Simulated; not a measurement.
One change: `B[SiH2]CS[SiH3]` becomes `B[SiH2]CCl`.

PBE0-D4/def2-TZVP geometries, multiplicity 1. Each molecule was computed in one conformer, which needn't be the lowest. `B[SiH2]CCl` holds a close contact that its SMILES doesn't draw: Cl···B 2.22 Å.

```csv
property,`B[SiH2]CS[SiH3]`
size of the dipole moment (PBE/def2-TZVPP) / D,1.33
HOMO–LUMO gap (B3LYP/def2-TZVPP) / eV,3.80
size of the dipole moment (ωB97M-V/def2-TZVPP) / D,1.47
HOMO energy (PBE0/def2-TZVPP) / eV,-6.76
HOMO energy (PBE/def2-TZVPP) / eV,-5.61
zero-point energy (PBE0-D4/def2-TZVP) / kJ/mol,237.7
```

(1) What does the change do to each property? (Best estimate.)

## Answers

(1) Computed: 
```json
{"property": "size of the dipole moment (PBE/def2-TZVPP) / D", "`B[SiH2]CCl`": "2.26", "shift": "0.93"}
{"property": "HOMO–LUMO gap (B3LYP/def2-TZVPP) / eV", "`B[SiH2]CCl`": "6.41", "shift": "2.61"}
{"property": "size of the dipole moment (ωB97M-V/def2-TZVPP) / D", "`B[SiH2]CCl`": "2.18", "shift": "0.71"}
{"property": "HOMO energy (PBE0/def2-TZVPP) / eV", "`B[SiH2]CCl`": "-7.75", "shift": "-0.99"}
{"property": "HOMO energy (PBE/def2-TZVPP) / eV", "`B[SiH2]CCl`": "-6.55", "shift": "-0.94"}
{"property": "zero-point energy (PBE0-D4/def2-TZVP) / kJ/mol", "`B[SiH2]CCl`": "174.4", "shift": "-63.3"}
```

With PBE0 the HOMO falls by 0.99 eV and the LUMO rises by 1.56 eV, so the gap widens by about 2.55 eV. PBE moves the HOMO by -0.94 eV and ωB97M-V by -1.02 eV. The zero-point energy changes by -63.3 kJ/mol with -12 modes. Dipoles are sizes alone; their direction can turn.

B3LYP here is the variant with VWN-RPA as its local correlation; programs differ in this.

Positive LUMOs are unbound, so they and the gaps depend on the basis.

Wall-clock times of runs on species here (10 to 14 atoms): PBE0-D4/def2-TZVPP single point (2 runs), 4.1 s each; B97M-V/def2-TZVPP single point (2 runs), 12 to 15 s each; wB97M-V/def2-TZVPP single point (2 runs), 15 to 17 s each; PBE0-D4/def2-TZVP relaxation (2 runs), 49 to 66 s each; PBE0-D4/def2-TZVP vibrational analysis (2 runs), 2.9 to 3.7 min each. They ran on 2 to 4 threads of Arm Neoverse V2. The hosts were shared with other jobs. The program was a development build.
